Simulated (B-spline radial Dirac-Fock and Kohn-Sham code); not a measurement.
Level of theory: Dirac-Fock energy differences between relaxed states, corrected for Breit and QED terms; an atomic code on a B-spline grid. Free neutral atoms.

Question: Order these X-ray lines by photon energy, lowest first.
A. Kr Kβ2'
B. Ac Lβ2
C. Ac Lη
D. Pb Lβ4
E. Mo Kα1
F. Pb Lβ6

Answer: F (12135.2 eV), D (12307.9 eV), C (14072.7 eV), A (14313.1 eV), B (15224.9 eV), E (17477.8 eV).

Values without a named source are computed, but for edge energies of neutral atoms, which are taken from tables.
